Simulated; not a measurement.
Cu, configuration [Ar] 3d9 4s1 4d1 (not the ground configuration).

Method: non-relativistic Kohn-Sham, r2SCAN, spin-polarised, spherical densities, point nucleus; open shells are filled with parallel spins first; meta-GGA in the generalised Kohn-Sham scheme; computed with a radial shooting solver on a logarithmic mesh with Libxc functionals.

Energy parts (eV):
part                       energy
total                  -44630.823
kinetic                 44599.099
electron-nucleus      -106535.686
Hartree                 19123.431
exchange-correlation    -1817.667

Orbitals (lengths in bohr, moments of r in powers of bohr; <r^-3> diverges for s and p1/2; r(90%) holds 90 % of the orbital's charge):
| orbital | occ. | eigenvalue (eV) | r(90%) | <r^-3> |
|---|---|---|---|---|
| 1s up | 1 | -8784.977 | 0.0942 | - |
| 1s down | 1 | -8784.936 | 0.0942 | - |
| 2s up | 1 | -1062.465 | 0.368 | - |
| 2s down | 1 | -1061.688 | 0.368 | - |
| 2p up | 3 | -931.0304 | 0.339 | 673.8 |
| 2p down | 3 | -930.4405 | 0.339 | 674.4 |
| 3s up | 1 | -127.1976 | 1.08 | - |
| 3s down | 1 | -125.7091 | 1.08 | - |
| 3p up | 3 | -85.7104 | 1.16 | 85.33 |
| 3p down | 3 | -84.2089 | 1.16 | 84.92 |
| 3d up | 5 | -16.9042 | 1.63 | 8.247 |
| 3d down | 4 | -15.3142 | 1.62 | 8.250 |
| 4s up | 1 | -11.0911 | 3.76 | - |
| 4s down | 0 | -8.6168 | 3.84 | - |
| 4p up | 0 | -5.0826 | 5.10 | 3.696 |
| 5s up | 0 | -1.7413 | 11.8 | - |
| 4d up | 1 | -0.6874 | 15.3 | 0.03123 |

The highest occupied level is 4d up at -0.687 eV. The configuration is held as typed, so some empty levels lie below it. The electron density at the nucleus is 1.664e+04 e/bohr^3. The spin density at the nucleus is 7.273 e/bohr^3 (1s 0.099, 2s -0.583, 3s 0.504, 4s 7.253), a Fermi contact field of 381 T. The density falls to 0.001 e/bohr^3 at r = 3.78 bohr. Virial ratio -V/T = 2.00071.

The run behind this took 0.17 s of wall time on one thread (processor not recorded).
